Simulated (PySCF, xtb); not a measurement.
CH6O3Si2, SMILES O=CO[SiH2][SiH2]O.

GFN2-xTB run with xtb at its own geometry gives an orbital gap of 3.19 eV and a dipole moment of 1.78 D.

Geometry optimised at PBE0-D3(BJ)/def2-SVP. This is a generated structure with no PubChem entry under its InChIKey; it may be hypothetical. Other conformers were not sampled.

What does HF/def2-TZVP (PySCF) give? (The exact figures need the calculation; the answer reports its results.)

gap 13.58 eV (levels -10.93 and 2.64 eV), dipole 2.87 D.
